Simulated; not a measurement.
Neutral astatine inside a hard spherical wall (all orbitals vanish at R), configuration held at [Hg] 6p5 and not refilled when levels cross. Method: scalar-relativistic Kohn-Sham, PBE, spin-unpolarised, spherical densities, finite nucleus; Fermi nuclear charge, rms radius 5.5391 fm; computed with a radial shooting solver on a logarithmic mesh with Libxc functionals. Eigenvalues in eV, with the zero of energy where the potential of the charges vanishes at infinity; a dash marks a level that is unbound or too diffuse for the functional's potential to be trusted. A positive occupied level is held by the wall or, in an anion where self-interaction has pushed it up, behind a barrier. The pressure on the wall is -dE/dV.

R (bohr)  E (hartree)  kinetic (hartree)    e(5p)    e(5d)    e(6s)   e(6p)  e(7s, empty)  e(6d, empty)  pressure (GPa)
free      -22859.9371          26097.269  -116.84  -39.633  -19.348  -6.669             -             -               0
15        -22859.9371          26097.269  -116.84  -39.633  -19.348  -6.669        -0.671         1.057        < 0.0001
10        -22859.9370          26097.270  -116.83  -39.621  -19.337  -6.659        -0.254         1.806         0.00448
7         -22859.9285          26097.342  -116.47  -39.266  -19.034  -6.367         1.978         3.671           0.567
5         -22859.7980          26098.123  -113.99  -36.859  -17.073  -4.190        10.840         9.106            18.5
4         -22859.3316          26100.426  -109.33  -32.412  -13.294   0.654        27.247        18.291             135
3.5       -22858.6075          26103.661  -104.62  -28.005   -9.033   6.427        45.246        28.214             412
2         -22836.2651          26188.384  -50.575   25.460   74.425  114.43        303.59        175.39           32800
1.5       -22772.9099          26394.462   28.100   117.17   264.67  336.32        736.89        428.78          260000

Run times: 9 timed runs behind this took 0.14 to 0.16 s of wall time each (median 0.15 s), on one thread (processor not recorded).
